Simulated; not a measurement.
Geometry (Å), basis def2-TZVPD:
```xyz
2

C      0.00000     0.00000    -0.69355
F      0.00000     0.00000     0.46237
```

Output of a run of the program:

```
WARN dft: RAYON_NUM_THREADS=1 ignored (pool sized by the plan → 1); use --threads N
Functional definition: wB97M-V
integrals: 0.01 GiB planned
371 factors; their error is unknown
integrals: 0.05 GiB planned
99 factors; integrals over basis functions are off by at most 7.3e-5 eV
mean field: 0.18 GiB planned
mean field evaluation 1: about -3733.8072 eV, gradient 7.4e1 eV
mean field evaluation 2: about -3722.3162 eV, gradient 1.2e2 eV
mean field evaluation 4: about -3740.8466 eV, gradient 9.3e-1 eV
mean field evaluation 8: about -3740.8558 eV, gradient 1.3e-1 eV
mean field -3740.85577782 eV, -137.4739141919 hartree, gradient 2.9e-5 eV, S^2 0.000000; 0 other end points of the search recorded, 0 dependent functions left out
the calculation of the forces begins
reference -3740.85580649 eV, -137.4739152453 hartree; 7, 7 occupied and 70, 70 virtual orbitals, 371 factors
Total energy: -3740.85580649 eV, -137.4739152453 hartree
Atom 0 at    -0.000000    -0.000000    -0.693553 Å, force    -0.000000     0.000000     0.003499 eV/Å
Atom 1 at     0.000000     0.000000     0.462369 Å, force     0.000000    -0.000000    -0.003499 eV/Å
Dipole moment:     0.000000     0.000000    -0.206208 e Å
```

Question: Write an input that produces this run.

Answer: One answer among several that fit: 
Input:
```yaml
crystal:
  periodic: [false, false, false]
  atoms:
    - {symbol: C, position_ang: [-0.00000000, -0.00000000, -0.69355328]}
    - {symbol: F, position_ang: [0.00000000, 0.00000000, 0.46236885]}
basis:
  gaussian:
    orbitals: def2-TZVPD
hamiltonian:
  xc: {name: wB97M-V}
total_charge: 1
output: {forces: true}
```
